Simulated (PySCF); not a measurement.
# W(NMe)2Cl2, C$_{2}$H$_{6}$Cl$_{2}$N$_{2}$W: shieldings with and without spin–orbit coupling

Geometry:
```tsv
atom	x (Å)	y (Å)	z (Å)
W1	-1.186	0.032	-0.892
N2	-1.224	-0.031	0.847
C3	-0.749	-0.077	2.182
H4	-0.252	0.869	2.456
H5	-1.584	-0.237	2.884
H6	-0.023	-0.896	2.323
N7	0.476	0.033	-1.399
C8	1.890	0.026	-1.314
H9	2.334	-0.118	-2.313
H10	2.262	0.983	-0.910
H11	2.250	-0.786	-0.659
Cl12	-2.045	2.080	-1.514
Cl13	-2.118	-1.931	-1.670
```

[PySCF 2.14 with density-fitted X2C routines: GIAO shieldings; PBE0/pcSseg-1 (x2c-TZVPall-2c with s functions decontracted on W, pcSseg-1 with s functions decontracted on Cl), gas phase, Gaussian nuclear model, PBE0-D3(BJ)/def2-SVP geometry]

Equivalent atoms are averaged.

Isotropic shieldings, SFX2C-1e:
```
              atoms  σ (ppm)
                 W1      991
          Cl12/Cl13    724.3
              N2/N7   -141.4
              C3/C8    134.2
H4/H5/H6/H9/H10/H11    27.33
```

Task: Give the shieldings of the two-component calculation and the changes.

Result: 
```json
{"atoms": "W1", "place against the nearest atom past Zn": "itself", "spin change": "+3382", "σ, full (ppm)": "4372"}
{"atoms": "Cl12/Cl13", "place against the nearest atom past Zn": "bonded", "spin change": "+47.9", "σ, full (ppm)": "772.2"}
{"atoms": "N2/N7", "place against the nearest atom past Zn": "bonded", "spin change": "-27.2", "σ, full (ppm)": "-168.6"}
{"atoms": "C3/C8", "place against the nearest atom past Zn": "2 bonds away", "spin change": "-1.7", "σ, full (ppm)": "132.5"}
{"atoms": "H4/H5/H6/H9/H10/H11", "place against the nearest atom past Zn": "3 bonds away", "spin change": "-0.84", "σ, full (ppm)": "26.48"}
```

Spin change: spin–orbit X2C less spin-free X2C; at a heavy nucleus it also holds the spin-dependent field terms, which shield all compounds of the element alike (a few ppm at F already). Among H and C the largest spin change is at C3/C8 (2 bonds away): deshielded by 1.7 ppm, so its chemical shift rises against a spin-free estimate.

Task: How much does spin–orbit coupling lower the total energy, and what happens to the HOMO–LUMO gap?

Result: With screened-nuclear spin–orbit coupling the energy falls by 323.3 eV, nearly all of it in the cores of the heavy atoms; the gap goes from 5.38 to 5.32 eV.

Of two timed runs behind this (inputs of 13 atoms), the shorter needed 3.3 min of wall time and the longer 13 min, on one thread of Arm Neoverse V1. The hosts were shared, so the times are rough.
